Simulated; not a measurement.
The bismuth ion Bi3+, 80 electrons, occupied as [Hg].

All-electron calculation, Dirac Kohn-Sham, PBE, spin-unpolarised, spherical densities, point nucleus. Program: a radial shooting solver on a logarithmic mesh with Libxc functionals.

Energy parts (hartree):
| part | energy |
|---|---|
| total | -21579.7320 |
| kinetic | 25246.0767 |
| electron-nucleus | -54642.1514 |
| Hartree | 8214.1878 |
| exchange-correlation | -397.8452 |

Orbitals (lengths in bohr, moments of r in powers of bohr; <r^-3> diverges for s and p1/2):
orbital  occ.  eigenvalue (hartree)  <r^-3>
1s1/2       2             -3327.684       -
2s1/2       2             -598.1865       -
2p1/2       2             -574.6741       -
2p3/2       4             -489.4075   24410
3s1/2       2             -145.1575       -
3p1/2       2             -134.5548       -
3p3/2       4             -115.4627    5794
3d3/2       4             -98.13345    1019
3d5/2       6             -94.08714   826.8
4s1/2       2             -34.11202       -
4p1/2       2             -29.50463       -
4p3/2       4             -24.79959    1435
4d3/2       4             -17.31896   229.8
4d5/2       6             -16.44101   182.1
4f5/2       6              -6.73441   40.65
4f7/2       8              -6.53261   38.47
5s1/2       2              -6.81035       -
5p1/2       2              -5.21446       -
5p3/2       4              -4.30806   272.6
5d3/2       4              -2.08041   30.10
5d5/2       6              -1.96825   23.29
6s1/2       2              -1.46897       -
6p1/2       0              -1.09986       -
6p3/2       0              -0.98465   34.84

The highest occupied level is 6s1/2 at -39.973 eV. For comparison, the ionisation energy in NIST's Atomic Spectra Database is 45.4 eV (measured). In exact Kohn-Sham theory the highest level is minus the ionisation energy, but local and semilocal functionals leave it too shallow, through self-interaction and a potential that decays too fast; potentials with the right tail come closer.

Timing: the calculation behind this needed 0.18 s (wall time) on one thread (processor not recorded).
